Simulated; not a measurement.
Species: C6H7, charge 0, multiplicity 2. SMILES: C1(C)CC=[C]C=1
Geometry: optimised at B3LYP-D3(BJ)/def2-TZVP.

Parts of the frozen-core correlation energy in STO-3G (hartree). Frozen orbitals: 6; correlated occupied orbitals by spin: 16 and 15; virtual: 15 and 16.

The UHF reference is spin-contaminated (<S^2> 0.49 over the pure value in the largest basis).  The program attaches cautions to coupled-cluster runs of this state: large orbital response.

```tsv
term	value
reference (HF)	-228.40976
MP2 opposite-spin	?
MP2 same-spin	?
CCSD correlation	?
(T)	-0.00648
T1 diagnostic	0.053
largest doubles amplitude	0.168
<S^2> of the reference	1.553
```

Question: What belongs in the gaps?

Answer: 
- MP2 opposite-spin, value: -0.22064
- MP2 same-spin, value: -0.04199
- CCSD correlation, value: -0.37744
